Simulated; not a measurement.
A set of 12 reactions (ligand exchange), with CCSD(T)/CBS values in kJ/mol:

```json
{"reaction": "`BSB` + `CN[SiH2][SiH3]` → `BN(C)[SiH2][SiH3]` + `BS`", "ΔE": "-85.6"}
{"reaction": "`[NH2][Zn][SH]` + HBr → `[NH2][Zn][Br]` + H₂S", "ΔE": "-54.8"}
{"reaction": "`N[Si@H](Cl)[Si@@H](N)F` + `N[SiH2]N` → `N[SiH2]N[SiH](N)Cl` + `N[SiH2]F`", "ΔE": "-95.7"}
{"reaction": "`C[CH2][GeH2][Cl]` + `N[Si](F)(F)Cl` → `F[Si](F)(Cl)[NH][GeH2][Cl]` + `CC`", "ΔE": "-30.1"}
{"reaction": "`C[SiH](O)F` + `S[SiH2]Cl` → `O[SiH](F)S[SiH2]Cl` + CH₄", "ΔE": "-69.5"}
{"reaction": "`[CH3][Al]([Cl])[I]` + H₂S → `[CH3][Al]([SH])[Cl]` + HI", "ΔE": "40.2"}
{"reaction": "`C[O][Zr]([OH])([NH]C(C)C)[O]C` + H₂Se → `C[O][Zr]([OH])([SeH])[O]C` + `CC(C)N`", "ΔE": "-53.1"}
{"reaction": "`C[SiH](N)BF` + `B[SiH2]O` → `B[SiH2]OBF` + `C[SiH2]N`", "ΔE": "-188.7"}
{"reaction": "`O[SiH](O)S[SiH](O)Cl` + `N[SiH](F)F` → `O[SiH](O)N[SiH](F)F` + `O[SiH](S)Cl`", "ΔE": "-3.0"}
{"reaction": "`[SiH3][B]1[O][GeH2]1` + `[OH][GaH][Br]` → `[SiH3][O][GaH][Br]` + `[BH]1[O][GeH2]1`", "ΔE": "-98.0"}
{"reaction": "`F[Si](F)(Br)Br` + HCl → `F[Si](F)(Cl)Br` + HBr", "ΔE": "-5.9"}
{"reaction": "`[SiH3]C[Se][SiH3]` + `N[SiH](N)N` → `N[SiH](N)N[SiH3]` + `C[Se][SiH3]`", "ΔE": "-58.0"}
```

Gas-phase electronic energies from the program, PBE0-D4/def2-TZVP geometries. CCSD(T)/CBS adds triple-zeta CCSD(T) − MP2 to the extrapolated MP2 energy (def2 sets, frozen cores). This one scheme is used for every species. DFT in def2-TZVPP. B3LYP here is the variant with VWN-RPA as its local correlation; programs differ in this. Elements past krypton have def2 core potentials. For Br, Ga, Ge, I, Se, Zr outer-core shells are correlated without core-valence functions, which leaves a few kJ/mol of doubt a bond. Scalar relativity is left out up to krypton. One conformer a species, not always the lowest.

Question: Give the mean, mean absolute and largest difference (level minus CCSD(T)/CBS, kJ/mol) for: PBE-D4, r2SCAN-D4, PBE, PBE0, B3LYP, HF/def2-TZVPP, MP2/def2-TZVPP, CCSD/def2-TZVPP, CCSD(T)/def2-TZVPP, HF/def2-QZVPP, MP2/def2-QZVPP, SCS-MP2/def2-QZVPP, HF/CBS(def2), MP2/CBS(def2). (Estimate.)

Answer: the program gave:
```tsv
level	mean	mean absolute	largest
PBE-D4	6.6	8.5	24.9
r2SCAN-D4	0.2	3.1	6.9
PBE	7.0	9.5	26.6
PBE0	3.6	6.3	15.7
B3LYP	-0.1	4.8	8.9
HF/def2-TZVPP	-9.4	13.8	-26.7
MP2/def2-TZVPP	-2.5	3.5	-10.2
CCSD/def2-TZVPP	-2.3	3.6	-7.8
CCSD(T)/def2-TZVPP	-1.4	2.8	-4.7
HF/def2-QZVPP	-9.8	14.4	-28.9
MP2/def2-QZVPP	-1.9	3.6	-8.5
SCS-MP2/def2-QZVPP	-2.9	3.5	-10.8
HF/CBS(def2)	-9.9	14.5	-29.2
MP2/CBS(def2)	-1.1	3.8	-6.8
```

The largest T1 diagnostic in the set is 0.017, for `[BH]1[O][GeH2]1` (customary mark 0.02).

CCSD(T)/CBS is a level of theory with its own doubt, and the functionals carry their triple-zeta basis error, so these figures describe this set and don't rank the functionals.

Wall-clock times of runs on species here (2 to 25 atoms): PBE-D4/def2-TZVPP single point (46 runs), 0.2 to 14 s each on 2 to 4 threads, plus one NVIDIA H100 GPU for 8 of the runs; r2SCAN-D4/def2-TZVPP single point (46 runs), 0.45 to 15 s each on 2 to 4 threads, plus one NVIDIA H100 GPU for 8 of the runs; PBE0-D4/def2-TZVP relaxation (46 runs), 0.6 s to 4.1 min each on 2 to 4 threads, plus one NVIDIA H100 GPU for 8 of the runs; PBE0-D4/def2-TZVP vibrational analysis (34 runs), 1.5 s to 4.5 min each on 2 to 4 threads, plus one NVIDIA H100 GPU for one of the runs. They ran on various AMD EPYC and Arm Neoverse processors (where recorded). Some hosts and some GPUs were shared with other jobs. The program was a development build.
